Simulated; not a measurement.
Problem. Numerical settings for the rutherfordium ion Rf2+, [Rn] 5f14 7s2. All-electron calculation, scalar-relativistic Kohn-Sham, BLYP, spin-unpolarised, spherical densities, finite nucleus; Fermi nuclear charge, rms radius 5.95 fm (estimated from 0.836 A^(1/3) + 0.57 fm). Program: a radial shooting solver on a logarithmic mesh with Libxc functionals. The defaults (mesh step 0.008 in ln r, mesh end at 40 bohr or more with all orbitals vanishing there, Anderson mixing 0.5 over 9 steps, residual threshold near 1e-9 with the energy settled to 1e-9 hartree or 1e-11 of itself, here a cap of 99 iterations) give E = -38461.647 hartree and 7s at -20.310 eV in 15 iterations. Run on one thread of a shared host, so times are rough (Intel(R) Xeon(R) Platinum 8559C): 0.18 s of CPU time, 0.18 s wall, 15 iterations on 2338 mesh points. One setting is changed at a time: mesh step in ln r 0.08; mesh step in ln r 0.003; mesh step in ln r 0.12; mesh end (bohr) 8; mesh end (bohr) 12; residual threshold 1e-13; residual threshold 0.1; mixing 0.2; linear mixing, mixing 1; linear mixing, mixing 0.8; mixing history 20; iteration cap 8. Which runs fail to converge, and which converge to a wrong energy?

Solution. Not converged within the cap: mesh step in ln r 0.08; mesh step in ln r 0.12; linear mixing, mixing 1; linear mixing, mixing 0.8; iteration cap 8. No run marked as converged misses the energy by more than 1 mhartree.
